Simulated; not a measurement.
The gradient vanishes at this geometry of Ge2H4O2 (point group C1).

```xyz
8

Ge    -1.1034    -0.2194    -0.6027
Ge     1.0184    -0.1437     0.5920
O      2.3762    -0.4680    -0.5265
O     -2.5580     0.0002     0.4097
H     -1.4538    -1.5993    -1.2345
H      1.3020     1.3177     1.1013
H      2.9589     0.2867    -0.6399
H     -2.5403     0.8258     0.9007
```
Charge 0, spin multiplicity 1.

Q: Minimum or saddle, according to PBE0/def2-TZVP, restricted as run?

A: Minimum. Harmonic wavenumbers (cm⁻¹): 64, 100, 153, 210, 229, 367 (the lowest ones). Another start of this set ends 132.4 kJ/mol lower at this level (bonds 3 Ge–H, 3 Ge–O, 1 H–O; Cs).
